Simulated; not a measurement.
Ideal-gas functions of `BC(Cl)I` at 298.15 K and 1 bar, from a frequency run at PBE0-D4/def2-TZVP.

Molar mass 188.2 g/mol, point group C1 (symmetry number 1), electronic degeneracy 1, moments of inertia 67.961, 340.974, 390.669 u Å². Harmonic wavenumbers (cm⁻¹, unscaled): 165, 256, 326, 436, 591, 670, 866, 926, 991, 1066, 1197, 1272, 2599, 2700, 3189.

Use S(trans) = R[1.5 ln M + 2.5 ln T − 1.1517]; rotational temperatures θ = 24.2544 K / I; S(rot) = R[ln(√π/σ · √(T³/θAθBθC)) + 1.5]; for each mode x = 1.438777 ν̃/T, S = R[x/(eˣ − 1) − ln(1 − e⁻ˣ)] and H = RT x/(eˣ − 1); 1 cm⁻¹ = 0.0119627 kJ/mol; R = 8.31446 J/(mol·K).

Problem. By hand: the entropy, in J/(mol·K).

Solution. Translation 174.2. Rotation: θ = 0.3569, 0.0711, 0.0621 K, giving 115.1. Vibration, mode by mode: 10.43, 7.07, 5.35, 3.51, 1.95, 1.44, 0.67, 0.53, 0.41, 0.30, 0.18, 0.13, 0.00, 0.00, 0.00, in all 31.9. Electronic 0.0. Sum 321.2 J/(mol·K).

Problem. By hand: H − E and G − E in kJ/mol, counted from the electronic energy.

Solution. Zero-point energy ½ × 17250 × 0.0119627 = 103.2; thermal vibration 5.9; translation, rotation and pV give 4 RT = 9.9. H − E = 119.0 kJ/mol, and G − E = 119.0 − 298.15 × 321.2/1000 = 23.2 kJ/mol.

Vibration gives 10 % of the entropy. The sum counts one conformer and one mirror image; others add a mixing term.

Wall-clock times of runs on this molecule (7 atoms): PBE0-D4/def2-TZVP relaxation, 38 s; PBE0-D4/def2-TZVP vibrational analysis, 2.5 min. They ran on 2 threads of Arm Neoverse V1. The hosts were shared, and the program was a development build.
